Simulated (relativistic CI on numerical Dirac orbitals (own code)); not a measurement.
Computed by Dirac-Coulomb-Breit CI, KLI orbitals optimised for each configuration, model QED (radiative potential, 1s self-energy scaled to tabulated hydrogen-like ionisation energies up to Z = 110 and extrapolated), unscaled Slater integrals (own radial code, finite nucleus).

Configurations in the expansion (outside the closed core [Ar] 3d10): 4s2 4p6 4d7, 4s2 4p6 4d6 4f, 4s2 4p5 4d8, 4s2 4p5 4d7 4f, 4s 4p6 4d8, 4s 4p6 4d7 4f, 4s2 4p6 4d6 5s, 4s2 4p6 4d5 4f 5s, 4s2 4p6 4d6 5p, 4s2 4p5 4d7 5s, 4s2 4p6 4d6 5f, 4s2 4p6 4d5 5s 5p, 4s2 4p6 4d6 6s, 4p6 4d8 4f, 4s 4p6 4d7 5s, 4p6 4d9, 4p5 4d10, 4p5 4d9 4f, 4s2 4p6 4d5 5s2, 4s2 4p6 4d4 4f 5s2, 4s2 4p5 4d5 4f 5s2, 4s 4p6 4d5 4f 5s2, 4p6 4d8 5s, 4p5 4d9 5s, 4p5 4d8 4f 5s, 4p6 4d7 5s2, 4p6 4d6 4f 5s2, 4p5 4d8 5s2, 4p5 4d7 4f 5s2. Double excitations out of closed p, d and f shells are left out; levels of such configurations are missing from the list, as are those of other unlisted configurations, and high levels can miss mixing partners.

At this charge energies of transitions that change n are usually good to better than 1 %, and those within a shell (Δn = 0) to a few per cent.

Outline of the computed level scheme of Mc LXXIII. Lowest level of each configuration: 4s2 4p6 4d7 4F_9/2 at 0.000 eV; 4s2 4p6 4d6 4f 4G°_9/2 at 388.261 eV; 4s2 4p5 4d8 4G°_11/2 at 522.570 eV.

Some strong electric-dipole decays among the lowest 45 levels: 4s2 4p6 4d6 4f 4G°_11/2 → 4s2 4p6 4d7 4F_9/2 (1.6e+12 s⁻¹); 4s2 4p6 4d6 4f 2F°_7/2 → 4s2 4p6 4d7 2D_5/2 (1.1e+12 s⁻¹); 4s2 4p6 4d6 4f 2D°_3/2 → 4s2 4p6 4d7 2P_3/2 (8.2e+11 s⁻¹); 4s2 4p6 4d6 4f 2F°_5/2 → 4s2 4p6 4d7 2D_5/2 (6.2e+11 s⁻¹); 4s2 4p6 4d6 4f 2D°_5/2 → 4s2 4p6 4d7 2P_3/2 (4.9e+11 s⁻¹); 4s2 4p6 4d6 4f 4F°_9/2 → 4s2 4p6 4d7 4F_9/2 (4.1e+11 s⁻¹); 4s2 4p6 4d6 4f 2F°_5/2 → 4s2 4p6 4d7 2P_3/2 (3.8e+11 s⁻¹); 4s2 4p6 4d6 4f 2D°_3/2 → 4s2 4p6 4d7 2D_5/2 (3.3e+11 s⁻¹).

LS names give the leading component of a level, which can be under half, so a name can repeat, a term be missing and a line seem to break the LS rules.

Run time: the calculation behind this took 15 s of wall time on one thread of Arm Neoverse V1. The host was shared with other jobs.
